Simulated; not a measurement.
Reaction (substitution at a C–F bond): `OC(O)(O)F` + `O[SiH3]` → `OC(O)(O)O[SiH3]` + H–F

Gas-phase electronic energies from the program, PBE0-D4/def2-TZVP geometries. CCSD(T)/CBS adds triple-zeta CCSD(T) − MP2 to the extrapolated MP2 energy (def2 sets, frozen cores). This one scheme is used for every species. DFT in def2-TZVPP. One conformer a species, not always the lowest.

```tsv
level	ΔE (eV)
PBE-D4	0.04
PBE0-D4	0.02
ωB97X-V	0.03
ωB97M-V	0.03
MP2/def2-TZVPP	-0.06
HF/def2-QZVPP	0.14
SCS-MP2/def2-QZVPP	-0.03
MP2/CBS(def2)	-0.09
```

**Question.** What does CCSD(T)/CBS give? (Best estimate.)

**Answer.** The program gave: -0.06 eV. The listed levels differ from it by 0.10, 0.08, 0.09, 0.09, 0.00, 0.20, 0.03, -0.03 eV.

Largest T1 diagnostic among the species: 0.012.

In def2-TZVPP, CCSD(T) changes the Hartree–Fock value by −0.17 eV (the triples alone add −0.02 eV) and MP2 changes it by −0.21 eV. The D4 term adds −0.12 eV with B3LYP and −0.06 eV with PBE0; it sums over pairs of atoms, weighted by their polarisabilities, and B3LYP, whose exchange is more repulsive, gets the larger term.

B3LYP here is the variant with VWN-RPA as its local correlation; programs differ in this.

CCSD(T)/CBS has its own doubt, a few kJ/mol and more with outer-core shells, so smaller differences from it don't rank the levels.

Wall times of runs on species here (2 to 8 atoms): CCSD(T)/def2-QZVPP single point, 0.75 s; PBE0-D4/def2-TZVP vibrational analysis (3 runs), 1.2 to 61 s each. They ran on 2 threads of Intel Xeon 6975P-C (where recorded). Some hosts were shared with other jobs. The program was a development build.
